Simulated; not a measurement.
Values are calculated unless marked as measured or tabulated.
At, 85 electrons, occupied as [Hg] 6p5.

Level of theory: scalar-relativistic Kohn-Sham, PBEsol, spin-polarised, spherical densities, finite nucleus; open shells are filled with parallel spins first (spin-orbit coupling, left out, can overturn this in heavy ions); Fermi nuclear charge, rms radius 5.5391 fm; hard spherical wall at 15 bohr (a radial shooting solver on a logarithmic mesh with Libxc functionals).

Energy parts (eV):
total: -621889.52
kinetic: 709890.02
electron-nucleus: -1557972.70
Hartree: 237217.38
exchange-correlation: -11024.21

Orbitals (lengths in bohr, moments of r in powers of bohr; <r^-3> diverges for s and p1/2):
orbital  occ.  eigenvalue (eV)       <r^4>    <r^-3>
1s up       1        -95824.96   2.957e-07         -
1s down     1        -95824.94   2.957e-07         -
2s up       1        -17374.30  0.00004201         -
2s down     1        -17374.29  0.00004201         -
2p up       3        -14785.55  0.00003571     34160
2p down     3        -14785.53  0.00003571     34160
3s up       1        -4239.090    0.001497         -
3s down     1        -4239.079    0.001497         -
3p up       3        -3504.255    0.001699      8033
3p down     3        -3504.243    0.001699      8033
3d up       5        -2786.887    0.001305     952.3
3d down     5        -2786.876    0.001305     952.3
4s up       1        -997.9465     0.03190         -
4s down     1        -997.9289     0.03189         -
4p up       3        -757.1557     0.04316      2018
4p down     3        -757.1369     0.04315      2018
4d up       5        -488.5136     0.05662     213.7
4d down     5        -488.4925     0.05662     213.7
4f up       7        -194.5445     0.08092     45.00
4f down     7        -194.5211     0.08090     45.00
5s up       1        -186.3454      0.6894         -
5s down     1        -186.2965      0.6892         -
5p up       3        -116.7984       1.189     410.3
5p down     3        -116.7495       1.187     410.4
5d up       5         -39.6440       3.429     30.89
5d down     5         -39.5350       3.387     31.00
5f up       0           2.5149       11250  0.002341
5f down     0           2.5412       11450  0.002135
6s up       1         -19.6398       28.16         -
6s down     1         -19.1349       27.99         -
6p up       3          -6.9553       102.8     39.86
6p down     2          -6.3875       108.4     39.70
6d up       0           1.0664        5502    0.2424
6d down     0           1.1759        6207    0.1765
7s up       0          -0.6489        2978         -
7s down     0          -0.5109        3269         -

The highest occupied level is 6p down at -6.387 eV. The spin density at the nucleus is -5.990 e/bohr^3 (1s -0.419, 2s 0.130, 3s 0.123, 4s 0.039, 5s 0.313, 6s -6.175). Summed over all electrons, <r^2> = 76.23 bohr^2, which gives a Langevin (diamagnetic) susceptibility term of -60.4 x 10^-6 cm^3/mol. The electron density at the nucleus is 3.802e+06 e/bohr^3 (large components only). The pressure on the wall is 0.00000163 GPa.

Run time: the run behind this took 0.28 s (wall time) on one thread (processor not recorded).
